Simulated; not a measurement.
Task: The mean radii <r> (bohr) of the occupied orbitals of an atom or ion are listed with their occupations. All-electron calculation, scalar-relativistic Kohn-Sham, AM05, spin-polarised, spherical densities, finite nucleus; Fermi nuclear charge, rms radius of each element as measured or else 0.836 A^(1/3) + 0.57 fm. Program: a radial shooting solver on a logarithmic mesh with Libxc functionals.

orbital  occ.       <r>
1s up       1  0.008972
1s down     1  0.008972
2s up       1   0.03776
2s down     1   0.03776
2p up       3   0.03922
2p down     3   0.03922
3s up       1   0.09927
3s down     1   0.09927
3p up       3    0.1105
3p down     3    0.1105
3d up       5    0.1026
3d down     5    0.1026
4s up       1    0.2116
4s down     1    0.2116
4p up       3    0.2417
4p down     3    0.2417
4d up       5    0.2500
4d down     5    0.2500
4f up       7    0.2361
4f down     7    0.2361
5s up       1    0.4140
5s down     1    0.4140
5p up       3    0.4853
5p down     3    0.4853
5d up       5    0.5441
5d down     5    0.5441
6s up       1    0.8213
6s down     1    0.8213
5f up       7    0.6252
5f down     7    0.6252
6p up       3     1.024
6p down     3     1.024
6d up       5     1.351
6d down     5     1.347
7s up       1     1.872
7s down     1     1.864
7p up       3     2.833
7p down     2     2.857

Name the element and its charge. Open shells, if any, are filled with parallel spins first.

Result: Z = 117, tennessine, charge 0: Ts in [Rn] 5f14 6d10 7s2 7p5. The 1s radius gives Z: for a bare nucleus <r> = (2 gamma + 1)/(2Z) with gamma = sqrt(1 - (Z/c)^2), 0.008723 bohr for Z = 117, and screening makes it slightly larger (0.008972 here). The occupations add up to 117, and the charge is Z minus that.

Timing: the run behind this needed 0.34 s of wall time on one thread (processor not recorded).
